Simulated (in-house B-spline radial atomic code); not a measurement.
Response and correlation of Hs30+

Closed shell [Xe] 4f14 5d10. Computed with an all-electron radial atomic-structure program (B-spline basis): Dirac-Hartree-Fock, relativistic RPA (time-dependent Dirac-Hartree-Fock) for the response and second-order many-body perturbation theory for correlation, no-pair Dirac-Coulomb Hamiltonian, finite nucleus.

Command:
```bash
python run_mb.py task.json out
```
Settings (nuclear radius in fm, box in bohr, cutoff in hartree):
```
basis_form          2
Z                   108
core_configuration  [Xe] 4f14 5d10
rms_radius          5.96664
mass_number         269
speed_of_light      137.036
box_radius          2.885
lmax                7
intervals           56
virtual_cutoff      291600.0
```

Time taken, with all properties: 26 s on 1 thread of Arm Neoverse V1 (shared host).

```json
{"multipole (bohr³, bohr⁵, bohr⁷)": "dipole", "uncoupled": "0.19532", "coupled RPA": "?"}
{"multipole (bohr³, bohr⁵, bohr⁷)": "quadrupole", "uncoupled": "0.05169", "coupled RPA": "0.052729"}
{"multipole (bohr³, bohr⁵, bohr⁷)": "octupole", "uncoupled": "0.026207", "coupled RPA": "0.02807"}
```

Problem. What is the coupled dipole polarisability?

Solution. 0.15877 atomic units, -19 % against the uncoupled value.

Problem. Which subshells carry the dipole polarisability?

Solution. 5d5/2 57.7 %, 5d3/2 35.0 %, 5p3/2 3.8 %.

Problem. What does the dipole shielding factor come to?

Solution. The dipole shielding factor is 0.724, against the exact N/Z = 78/108 = 0.722 of the non-relativistic theorem.

Dipole polarisability at imaginary frequency:

```json
{"u (Eh)": "0", "α(iu) (bohr³)": "0.1588"}
{"u (Eh)": "8.63", "α(iu) (bohr³)": "0.0909"}
{"u (Eh)": "25.9", "α(iu) (bohr³)": "0.02737"}
{"u (Eh)": "51.8", "α(iu) (bohr³)": "0.01098"}
{"u (Eh)": "86.3", "α(iu) (bohr³)": "0.005229"}
{"u (Eh)": "173", "α(iu) (bohr³)": "0.001693"}
{"u (Eh)": "345", "α(iu) (bohr³)": "0.0005009"}
{"u (Eh)": "863", "α(iu) (bohr³)": "8.975e-05"}
```

Problem. What dispersion coefficients follow for two such ions (the dispersion part alone)?

Solution. C6 = (3/π)∫α(iu)²du = 0.1998 hartree·bohr⁶ and C8 = 0.3806 hartree·bohr⁸.

Lowest J = 1 odd-parity excitations:

| energy (eV) | oscillator strength | leading channel | weight |
| --- | --- | --- | --- |
| 180.94 | 5.08e-05 | 5d5/2 → f5/2 | 0.918 |
| 200.37 | 0.666 | 5d5/2 → f7/2 | 0.588 |
| 240.74 | 7.81 | 5d3/2 → f5/2 | 0.698 |
| 281.81 | 1.64 | 5d3/2 → p1/2 | 0.99 |
| 320.97 | 1.33 | 5d5/2 → p3/2 | 0.989 |
| 350.32 | 0.0962 | 5d3/2 → p3/2 | 0.992 |
| 400.01 | 1.16 | 5p3/2 → s1/2 | 0.991 |
| 487.59 | 6.94e-06 | 5d5/2 → f5/2 | 0.927 |

Second-order correlation energy by the highest angular momentum of the excited pair (hartree): s -0.0545, p -0.3475, d -0.7828, f -1.724, g -1.672, h -0.6038, i -0.2799, k -0.1413.

Problem. What is the second-order correlation energy at the partial-wave limit?

Solution. The listed waves sum to -5.6055 hartree; extrapolating the increments as (l + 1/2)⁻⁴ gives -5.8943 hartree, -2.06 eV per electron.
